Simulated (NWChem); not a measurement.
# InNH₃F₃; SMILES of its parts N.[F][In]([F])[F]

```xyz
8

In    -0.0005    -0.0048     0.2098
F      1.5786    -1.1384     0.4391
F     -1.7680    -0.8129     0.4412
F      0.1869     1.9220     0.4991
N      0.0031     0.0481    -2.0741
H      0.0951     1.0088    -2.4074
H     -0.8663    -0.3393    -2.4436
H      0.7823    -0.4977    -2.4449
```
Atoms are numbered in this order, from 1.

Level: PBE0/def2-SVP with def2 effective core potentials on In (NWChem), optimised geometry, unscaled harmonic frequencies. def2 effective core potentials on In; no spin-orbit coupling.

```json
[
 {"frequency (cm⁻¹)": "61", "IR intensity (km/mol)": "3.3"},
 {"frequency (cm⁻¹)": "62", "IR intensity (km/mol)": "3.1"},
 {"frequency (cm⁻¹)": "122", "IR intensity (km/mol)": "24.5"},
 {"frequency (cm⁻¹)": "122", "IR intensity (km/mol)": "24.6"},
 {"frequency (cm⁻¹)": "143", "IR intensity (km/mol)": "0.0"},
 {"frequency (cm⁻¹)": "156", "IR intensity (km/mol)": "76.7"},
 {"frequency (cm⁻¹)": "358", "IR intensity (km/mol)": "8.2"},
 {"frequency (cm⁻¹)": "586", "IR intensity (km/mol)": "7.5"},
 {"frequency (cm⁻¹)": "596", "IR intensity (km/mol)": "11.3"},
 {"frequency (cm⁻¹)": "596", "IR intensity (km/mol)": "11.0"},
 {"frequency (cm⁻¹)": "630", "IR intensity (km/mol)": "111.7"},
 {"frequency (cm⁻¹)": "630", "IR intensity (km/mol)": "111.6"},
 {"frequency (cm⁻¹)": "1177", "IR intensity (km/mol)": "169.0"},
 {"frequency (cm⁻¹)": "1622", "IR intensity (km/mol)": "28.6"},
 {"frequency (cm⁻¹)": "1622", "IR intensity (km/mol)": "28.5"},
 {"frequency (cm⁻¹)": "3496", "IR intensity (km/mol)": "30.5"},
 {"frequency (cm⁻¹)": "3630", "IR intensity (km/mol)": "74.4"},
 {"frequency (cm⁻¹)": "3630", "IR intensity (km/mol)": "74.3"}
]
```

The zero-point energy is 27.5 kcal/mol. The thermal correction to the enthalpy at 298.15 K (with zero-point energy) is 33.3 kcal/mol and the heat capacity Cv is 24.5 cal/(mol K). The entropy at 298.15 K and 1 atm (symmetry number 1) is 92.8 cal/(mol K).

Rigid rotor and harmonic oscillator; modes under 100 cm⁻¹ make the entropy uncertain.
